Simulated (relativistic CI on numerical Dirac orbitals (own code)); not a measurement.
**Calculated levels, Ac²⁺**

Computed by Dirac-Coulomb-Breit CI, separate exchange-only KLI orbitals for each configuration, QED by a radiative potential, valence Slater integrals scaled by 0.85, P86 correlation energy added to each configuration (own radial code, finite nucleus).

Configuration list (outside the closed core [Rn]): 7s, 6d, 7p, 5f, 7d, 7f, 8s, 8p, 6f, 9s, 8d, 9p, 5g, 10s, 9d, 11s. Levels of other configurations are missing.

The lowest level is 6d ²D3/2, with 100 % of that term; Hund's rules for 6d give ²D with J = 3/2, in agreement.

```csv
No.,Configuration,Term,J,E (cm⁻¹),%,Landé g,jj configuration (%)
1,6d,²D,3/2,0.0,100,0.799,6d3/2 (100)
2,7s,²S,1/2,102.3,100,2.002,7s (100)
3,6d,²D,5/2,2364.1,100,1.200,6d5/2 (100)
4,5f,²F°,5/2,27212.6,100,0.856,5f5/2 (100)
5,7p,²P°,1/2,28873.2,100,0.666,7p1/2 (100)
6,5f,²F°,7/2,29219.2,100,1.143,5f7/2 (100)
7,7p,²P°,3/2,36277.1,100,1.334,7p3/2 (100)
8,8s,²S,1/2,66531.1,100,2.002,8s (100)
9,7d,²D,3/2,69946.4,100,0.799,7d3/2 (100)
10,7d,²D,5/2,70910.8,100,1.200,7d5/2 (100)
11,8p,²P°,1/2,77919.3,100,0.666,8p1/2 (100)
12,6f,²F°,5/2,79931.7,100,0.857,6f5/2 (100)
13,6f,²F°,7/2,80268.5,100,1.143,6f7/2 (100)
14,8p,²P°,3/2,80884.8,100,1.334,8p3/2 (100)
15,9s,²S,1/2,93825.9,100,2.002,9s (100)
16,8d,²D,3/2,95994.8,100,0.800,8d3/2 (100)
17,8d,²D,5/2,96477.0,100,1.200,8d5/2 (100)
18,9p,²P°,1/2,99573.7,100,0.666,9p1/2 (100)
19,5g,²G,9/2,99645.7,100,1.111,5g9/2 (100)
20,5g,²G,7/2,99651.5,100,0.889,5g7/2 (100)
21,7f,²F°,5/2,100873.8,100,0.857,7f5/2 (100)
22,7f,²F°,7/2,101019.9,100,1.143,7f7/2 (100)
23,9p,²P°,3/2,101100.7,100,1.334,9p3/2 (100)
24,10s,²S,1/2,108092.0,100,2.002,10s (100)
25,9d,²D,3/2,109472.3,100,0.800,9d3/2 (100)
26,9d,²D,5/2,109745.4,100,1.200,9d5/2 (100)
27,11s,²S,1/2,116547.0,100,2.002,11s (100)
```

Energies count from the lowest computed level; ° marks odd parity. Filled j subshells are mostly left out of the jj labels.

The mean weight of the leading LS term, summed over parents, in these 27 levels is 100 %, and that of the leading jj configuration (from the same eigenvectors) 100 %.

For a near-neutral ion this model can misplace configurations by up to about 10,000 cm⁻¹ (more where the count of f electrons changes) and terms by 10 to 25 % of their spread. Rates follow the energies as ν³ (E1, M1) or ν⁵ (E2), so they and the lifetimes can be off by large factors. The fine structure of a lone outer electron comes out too small, for d and f at times inverted, and misplaced configurations move strength between like terms. 6 of the 6 excited levels that our extract of the measured tables holds in this range could be paired (the sources list more); they are missed by 2020 cm⁻¹ on average and 3656 at most, and levels without a partner can miss by more. The computed lowest level isn't the tabulated ground level, which NIST ASD gives as 7s 2S1/2.

Time and hardware: a run of the calculation behind this took 1.7 s (wall time) on one thread of AMD EPYC 9R45 (Zen 5). The host was shared with other jobs, which can slow a run.
